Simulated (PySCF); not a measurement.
Mapped SMILES: `[O:1]=[C:2]1[O:3][CH2:4][C@H:5]([F:6])[O:7]1`. Hydrogens are named by the atom that carries them. Ha(C4) is cis to F6 on the ring; Hb(C4) is trans to F6 on the ring.

[PySCF 2.14.0 with density-fitted response routines: shieldings: GIAO CAM-B3LYP/pcSseg-2; structure optimised with PBE0-D3(BJ)/def2-SVP; J: B3LYP/pcJ-1 (spin–dipole term only in couplings to heteroatoms); one computed conformer; non-relativistic Hamiltonian; in vacuum]

List the cross peaks expected in HSQC, COSY and HMBC spectra.

Answers



HSQC (one-bond C–H):
```csv
δH,δC,"¹J(C,H) (Hz)"
5.95 (H(C5)),111.2 (C5),194
4.25 (Ha(C4)),74.5 (C4),163
4.16 (Hb(C4)),74.5 (C4),157
```

COSY cross peaks (|J| ≥ 2 Hz):
```csv
δH,δH,abs. J (Hz),bonds
5.95 (H(C5)),4.16 (Hb(C4)),4.9,3
4.25 (Ha(C4)),4.16 (Hb(C4)),11.6,2
```

HMBC (two and three bonds, |J| ≥ 2.5 Hz):
```csv
δH,δC [abs. J in Hz]
5.95 (H(C5)),"161.8 (C2) [9.5], 74.5 (C4) [8.0]"
4.25 (Ha(C4)),"161.8 (C2) [7.3], 111.2 (C5) [5.0]"
4.16 (Hb(C4)),111.2 (C5) [5.0]
```

References, each an isolated molecule treated in the same way: TMS for ¹H (31.34 ppm), ¹³C (182.55 ppm).

Common functionals overestimate the size of one-bond C–F couplings by tens of Hz; these are unscaled. Unscaled 3J(H,H) at this level run about 10 % above measured values. Shifts are as computed, not scaled to solution data. Of 1211 compounds with measured shifts, 218 miss one by over three times the rms of a fit or turn the order of signals round; such compounds aren't used in these exercises. 3J across rotatable bonds or in flexible rings reflects this conformer alone.

Wall times with 10 atoms in the input: B3LYP/pcJ-1 indirect spin-spin coupling, 21 s; CAM-B3LYP/pcSseg-2 NMR shielding, 47 s. They ran on one thread (processor not recorded). Each time covers all that its run computed.
